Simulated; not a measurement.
Fractional charge and spin in the 6d shell of roentgenium: the spin-up occupation runs from 4 to 5 and the spin-down occupation from 4 to 5; the fullest corner is Rg, [Rn] 5f14 7s(up 0.5, down 0.5) 6d(up 5, down 5). Method: scalar-relativistic Kohn-Sham, r2SCAN, spin-polarised, spherical densities, finite nucleus; meta-GGA in the generalised Kohn-Sham scheme; Fermi nuclear charge, rms radius of each element as measured or else 0.836 A^(1/3) + 0.57 fm; computed with a radial shooting solver on a logarithmic mesh with Libxc functionals. Energy (eV) minus the two flat planes that join the four corners (they meet along the diagonal where the two added fractions sum to one electron); zero is where a piecewise linear energy would lie.

down \ up       4     4.5       5
4           0.000  -1.337   0.000
4.5        -1.337   0.183  -1.188
5           0.000  -1.188   0.000

Corners above the fullest one (they belong to Rg+ and the next ion): (up 5, down 4) 11.190 eV, (up 4, down 5) 11.190 eV, (up 4, down 4) 33.230 eV. With half an added electron in each spin the energy lies 0.183 eV from the planes, and with half an added electron in spin up alone -1.337 eV. The planes are only a guide here: the flat-plane condition holds for ground states with one frontier orbital, while this shell is degenerate and averaged over m.

Timing: 6 timed runs behind this needed 0.28 to 0.32 s of wall time each (median 0.29 s), on one thread (processor not recorded).
